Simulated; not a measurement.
Reactions of CH8SSi2, SMILES `[SiH3][SiH2]CS`.

Computed with an electronic-structure code on PBE0-D4/def2-TZVP structures; ΔE is electronic, products minus reactants. CBS: MP2 limit from def2 TZ/QZ plus the TZ coupled-cluster correction, frozen cores. This one scheme is used for every species. Elements past krypton have def2 core potentials. For As, Sn outer-core shells are correlated without core-valence functions, which leaves a few kJ/mol of doubt a bond. Scalar relativity is left out up to krypton. One conformer a species, not always the lowest.

Question: Order these by ΔE at CCSD(T)/CBS, lowest first. (An estimate is asked.)
A. `[SiH3][SiH2]CS` + `OCO` → `OC(O)[SiH2][SiH3]` + CH₃SH
B. `[SiH3][SiH2]CS` + `B[SiH2]C` → `B[SiH2][SiH2][SiH3]` + `CCS`
C. `[SiH3][SiH2]CS` + `O[AsH2]` → `O[AsH][SiH3]` + `[SiH3]CS`
D. `[SiH3][SiH2]CS` + `N=CO` → `O/C=N/[SiH3]` + `[SiH3]CS`
E. `[SiH3][SiH2]CS` + `[OH][SnH3]` → `[SiH3][SiH2][O][SnH3]` + CH₃SH
F. `[SiH3][SiH2]CS` + `OB(S)S` → `[SiH3]OB(S)S` + `[SiH3]CS`
G. `[SiH3][SiH2]CS` + `CCSS` → `SC[SiH2]SS` + `CC[SiH3]`
H. `[SiH3][SiH2]CS` + `C[N]1[CH2][AlH]1` → `[SiH3][SiH2][N]1[CH2][AlH]1` + `CCS`

Answer: E (-106.7 kJ/mol), H (-97.4 kJ/mol), F (-88.7 kJ/mol), G (-76.9 kJ/mol), D (-45.9 kJ/mol), C (-22.3 kJ/mol), B (+9.9 kJ/mol), A (+24.5 kJ/mol).

Largest T1 diagnostic: 0.015, for `C[N]1[CH2][AlH]1`.

Wall times of runs on species here (5 to 13 atoms): PBE0-D4/def2-TZVP relaxation (21 runs), 2.7 to 75 s each on 2 to 4 threads, plus one NVIDIA H100 GPU for one of the runs; PBE0-D4/def2-TZVP vibrational analysis (13 runs), 7.5 s to 3.1 min each on 2 to 4 threads. They ran on various AMD EPYC, Arm Neoverse and Intel Xeon processors (where recorded). Some hosts and some GPUs were shared with other jobs. The program was a development build.
